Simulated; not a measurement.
Species: TeO, net charge 0, triplet state. SMILES: O=[Te]

Atoms: O1, Te2. Bonds: O1-Te2.

Optimised bond lengths (Å) and angles (degrees) at several levels: r2SCAN/def2-TZVP with the program; B3LYP-D3(BJ)/def2-TZVP with the program; PBE0/def2-TZVP with the program.

```csv
coordinate,r2SCAN/def2-TZVP,B3LYP-D3(BJ)/def2-TZVP,PBE0/def2-TZVP
O1-Te2,1.824,1.829,1.811
```
